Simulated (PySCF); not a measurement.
Molecule: SMILES c1(C)c([S-])sc(C)c1F, [C₆H₆FS₂]-.

Geometry (Å), atoms numbered from 1 in this order:
```xyz
15

C    -2.708    0.364    0.212
C    -1.239    0.465   -0.010
S    -0.489    1.916   -0.629
C     1.146    1.189   -0.575
S     2.508    2.037   -1.058
C     1.054   -0.102   -0.097
C     2.232   -1.006    0.077
C    -0.272   -0.467    0.203
F    -0.580   -1.712    0.686
H    -3.038    1.062    0.986
H    -2.958   -0.648    0.525
H    -3.256    0.597   -0.703
H     3.103   -0.532   -0.371
H     2.055   -1.970   -0.404
H     2.436   -1.186    1.136
```

Total charge -1.

Frames of a GFN2-xTB Langevin trajectory at 600 K; GIAO PBE0/pcSseg-1 shieldings in PySCF 2.14, gas phase, non-relativistic; equivalent atoms averaged within each frame.

Shifts are taken against calculated references (same method and geometry level): ¹³C (σ = 186.93 ppm) and ¹H (σ = 31.72 ppm) vs TMS; ³³S (σ = 503.73 ppm) vs CS2; CFCl3 for ¹⁹F (σ = 170.95 ppm). The references are static minima.

Q: How do the shifts (ppm) fluctuate along the trajectory?

A: 
```
         time (fs)     C4     C8     C6     C2    C1    C7   S3   S5      F9  H10/H11/H12
optimised geometry  179.3  162.9  111.3   96.4  12.8  13.9  213   17  -150.7         2.05
               250  192.4  159.3  114.1   85.3  14.6  12.1  259   87  -122.6         2.61
               425  200.6  180.4  121.4   86.8  19.3  14.3  262  177  -120.0         2.22
               625  185.5  163.2  108.3   97.4  14.0  21.7  241   80  -139.5         1.93
               800  196.6  158.7   99.9  101.8  17.2  12.2  298   86  -131.4         2.14
              1000  180.7  158.9  103.7   99.0  17.6   3.9  308   33  -128.6         2.33
    mean of frames  191.2  164.1  109.5   94.1  16.5  12.8  274   92  -128.4         2.24
standard deviation    8.1    9.3    8.5    7.5   2.2   6.4   28   52     7.7         0.25
```

5 frames give an uncertainty of the mean of about the standard deviation over 2.2 at best, since frames this close in time may not be independent; classical motion lacks zero-point vibration, and the reference would need the same averaging.

Timing: 6 timed runs behind this (PBE0/pcSseg-1 NMR shielding; inputs of 15 atoms) took 29 to 35 s of wall time each (median 32 s), on one thread of Intel Xeon Platinum 8488C or Intel Xeon at 2.6 GHz. The hosts were shared with other jobs, which can slow a run.
